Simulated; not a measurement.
Calculated with an electronic-structure code (gas phase, PBE0-D4/def2-TZVP geometries, no zero-point term in ΔE). CBS: MP2 limit from def2 TZ/QZ plus the TZ coupled-cluster correction, frozen cores. DFT in def2-TZVPP. B3LYP here is the variant with VWN-RPA as its local correlation; programs differ in this. HSE06 is defined as in plane-wave codes. Scalar relativity is left out up to krypton. One conformer a species, not always the lowest.

`[NH2][Zn][O][SiH3]` + `O=C[SiH](O)Cl` → `O=C[SiH](Cl)O[SiH3]` + `[NH2][Zn][OH]`  (ligand exchange at the Si–O bond)

`[NH2][Zn][O][SiH3]`:

```xyz
9

N     2.107   -1.911   -0.498
Zn    0.624   -0.897   -0.304
O    -0.923   -0.058   -0.207
Si   -1.619    1.313    0.304
H     2.837   -1.510   -1.072
H     2.534   -2.228    0.362
H    -1.262    1.621    1.722
H    -1.200    2.484   -0.522
H    -3.098    1.186    0.215
```

`O=C[SiH](O)Cl`:

Z-matrix (Å, degrees):
```
Si
C 1 1.921
Cl 1 2.050 2 105.5
O 1 1.624 2 105.0 3 120.1
H 1 1.476 2 115.4 3 -118.3
O 2 1.208 1 117.3 3 -113.9
H 2 1.112 1 122.9 3 63.8
H 4 0.964 1 113.7 2 -15.4
```

`O=C[SiH](Cl)O[SiH3]`:

Cartesian coordinates in Å:
```
O -0.796 -1.814 0.350
C -1.596 -1.009 -0.058
Si -0.971 0.720 -0.607
Cl -1.860 2.060 0.663
O 0.630 0.718 -0.460
Si 1.876 0.017 0.372
H -2.679 -1.271 -0.087
H -1.365 1.074 -1.987
H 3.004 0.980 0.330
H 1.484 -0.231 1.779
H 2.273 -1.245 -0.295
```

`[NH2][Zn][OH]`:

Cartesian coordinates in Å:
```
N -0.005 -1.323 0.569
Zn -0.017 0.417 0.072
O -0.048 2.170 -0.174
H 0.842 -1.837 0.368
H -0.786 -1.882 0.253
H 0.014 2.455 -1.087
```

```csv
level,ΔE (kJ/mol),difference from CCSD(T)/CBS
LDA (SPW92),7.2,1.7
PBE-D4,3.9,-1.6
HSE06-D4,6.9,1.4
CAM-B3LYP-D4,4.7,-0.8
ωB97M-V,6.3,0.8
PBE,7.8,2.3
BLYP,6.9,1.4
r2SCAN,7.8,2.3
B3LYP,8.5,3.0
r2SCAN0,10.0,4.5
CAM-B3LYP,8.7,3.2
RPA@PBE/def2-TZVPP,6.1,0.6
MP2/def2-TZVPP,6.6,1.1
CCSD(T)/def2-TZVPP,7.6,2.1
HF/def2-QZVPP,13.3,7.8
SCS-MP2/def2-QZVPP,6.0,0.5
CCSD(T)/CBS,5.5,0
```

(1) What do rigid-rotor, harmonic-oscillator terms from PBE0-D4/def2-TZVP frequencies (298.15 K, 1 bar) make of the CCSD(T)/CBS value? (Best estimate.)

Largest T1 diagnostic among the species: 0.017.

Results:

(1) The calculation gave: ΔZPE = -0.1 kJ/mol, ΔH = +5.3 kJ/mol, ΔS = -22 J/(mol·K), ΔG = +11.8 kJ/mol. Modes under 50 cm⁻¹ make the entropy rough.

The D4 term adds −6.2 kJ/mol with B3LYP and −3.7 kJ/mol with PBE0; it sums over pairs of atoms, weighted by their polarisabilities, and B3LYP, whose exchange is more repulsive, gets the larger term. Leaving LDA and LC-ωPBE aside and taking each functional with its dispersion term where it has one, the values, not all of them listed here, spread over 10.6 kJ/mol, from BLYP-D4 to PBE-QIDH.

Wall times of runs on species here (6 to 11 atoms): BLYP-D4/def2-TZVPP single point (4 runs), 1.8 to 3.2 s each; LC-wPBE/def2-TZVPP single point (4 runs), 2.1 to 4.2 s each; CAM-B3LYP-D4/def2-TZVPP single point (4 runs), 3.1 to 6.5 s each; wB97M-V/def2-TZVPP single point (4 runs), 8.5 to 15 s each; PBE0-D4/def2-TZVP relaxation (4 runs), 23 s to 2.1 min each; CCSD(T)/def2-TZVPP single point (2 runs), 77 s to 4 min each. They ran on 2 to 4 threads of various AMD EPYC, Arm Neoverse and Intel Xeon processors (where recorded). Some hosts were shared, and the program was a development build.
